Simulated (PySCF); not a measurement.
**Spin-rotation constants: SMILES [C-]#CC1=C[Se]C1, [C5H3Se]-, charge -1**

Geometry (Å), atoms numbered from 1 in this order:
```xyz
9

C     2.841    0.183   -0.789
C     1.647    0.229   -0.434
C     0.318    0.227   -0.048
C    -0.517    1.196    0.398
Se   -2.123    0.108    0.638
C    -0.590   -0.989   -0.037
H    -0.431    2.251    0.591
H    -0.811   -1.425   -1.014
H    -0.320   -1.775    0.671
```

Total charge -1.

Computed, not measured: GIAO KT2/def2-SVPD magnetisability, rotational g tensor and spin-rotation constants, non-relativistic, gas phase (PySCF). Geometry: GFN2-xTB.

The calculation is non-relativistic, which matters for the atoms heavier than Zn. For an ion the centre-of-mass motion in the field is neglected.

Question: Give the nuclear spin-rotation constants along the inertial axes (H = +C I·J) beside the isotropic shieldings.

Answer: Rotational constants 11.8751, 1.2039, 1.1008 GHz. A star marks the isotopologue with that one atom substituted, in its own axes.
```
atom  isotope  Caa (kHz)  Cbb (kHz)  Ccc (kHz)  mean (kHz)  σ (ppm)
  H7       1H     -0.984      0.138     -0.113      -0.320     25.6
  H8       1H     -1.184     -0.025      0.005      -0.401     28.1
  H9       1H     -1.183     -0.026      0.005      -0.401     28.1
  C1     13C*      1.705      0.616      0.508       0.943     15.7
  C2     13C*      0.388      0.445      0.438       0.424     89.3
  C3     13C*      3.673      0.435      0.195       1.434     79.0
  C4     13C*      3.988      0.380      0.209       1.526     78.9
 Se5    77Se*     23.613      1.204      1.390       8.736   1794.3
  C6     13C*      1.636      0.228      0.196       0.687    152.7
```
For the geometry as given, no vibrational averaging.

Run time: the PySCF run behind this (9 atoms in its input) took 41 s of wall time on one thread of Arm Neoverse N1, with a peak memory of 0.6 GiB. The host was shared, so the time is rough.
